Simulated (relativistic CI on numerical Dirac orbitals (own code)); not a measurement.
**One change at a time: Db LXXXIX**

Base calculation: Dirac-Coulomb-Breit CI, separate exchange-only KLI orbitals for each configuration, model QED, unscaled Slater integrals.

CI space (outside the closed core [Ne]): 3s2.3p5, 3s2.3p4.3d, 3s.3p6, 3s.3p5.3d, 3s.3p4.3d2, 3p6.3d, 3s2.3p4.4s, 3s2.3p3.3d.4p, 3s2.3p4.4p, 3s.3p4.3d.4s, 3p6.4s, 3s2.3p4.4d, 3s2.3p3.3d.4s, 3s2.3p2.3d2.4s, 3s.3p3.3d2.4s, 3s2.3p2.3d.4s2, 3s2.3p2.3d.4s.4p, 3s2.3p2.3d.4s.4d. Double excitations out of closed p, d and f shells are left out; levels of such configurations are missing from the list, as are those of other unlisted configurations, and high levels can miss mixing partners.

The lowest level and the first level of each name with at least 55 % of one term (blank where a level has no safe partner in the second run):

| Level | Base (eV) | Shift (eV) |
| --- | --- | --- |
| 3s2.3p5 2P°_3/2 | 0.00 | 0.00 |
| 3s2.3p4.3d 4F_9/2 | 769.13 | +3.95 |
| 3s2.3p4.3d 2P_1/2 | 785.51 | +3.97 |
| 3s2.3p4.3d 2D_5/2 | 816.82 | +3.97 |
| 3s2.3p5 2P°_1/2 | 2048.84 | +0.41 |
| 3s2.3p4.3d 4D_1/2 | 2402.76 | +7.45 |
| 3s2.3p4.3d 2G_7/2 | 2423.60 | +5.12 |
| 3s.3p5.3d 4P°_1/2 | 2759.62 | +20.38 |
| 3s2.3p4.3d 2G_9/2 | 2821.19 | +4.33 |
| 3s.3p5.3d 2P°_1/2 | 2838.41 | +20.35 |
| 3s.3p5.3d 2F°_5/2 | 2839.56 | +20.38 |
| 3s.3p5.3d 2D°_3/2 | 2845.88 | +20.38 |
| 3s.3p5.3d 4F°_9/2 | 3159.30 | +19.60 |
| 3s.3p5.3d 4D°_7/2 | 3190.80 | +19.60 |
| 3s.3p4.3d2 4F_3/2 | 3191.68 | +24.96 |
| 3s.3p5.3d 2P°_3/2 | 3275.83 | +19.60 |

At this charge energies of transitions that change n are usually good to better than 1 %, and those within a shell (Δn = 0) to a few per cent.

(1) One thing was changed in a second run, which moved the levels as shown. Which?
A. configuration mixing switched off
B. QED terms removed
C. Breit term removed
D. P86 correlation estimate

## Answers

(1) B. QED terms removed. QED shifts follow the density of s (and p1/2) electrons at the nucleus, so configurations move by their count of such electrons; where none moves, the smaller shifts of p3/2 electrons and of j = l + 1/2 against j = l − 1/2 set the pattern.

LS names give the leading component of a level, which can be under half, so a name can repeat, a term be missing and a line seem to break the LS rules.

Cost: of two timed runs behind this, the shorter took 0.93 s of wall time and the longer 1.2 s, on one thread of Arm Neoverse V2. The hosts were shared with other jobs.
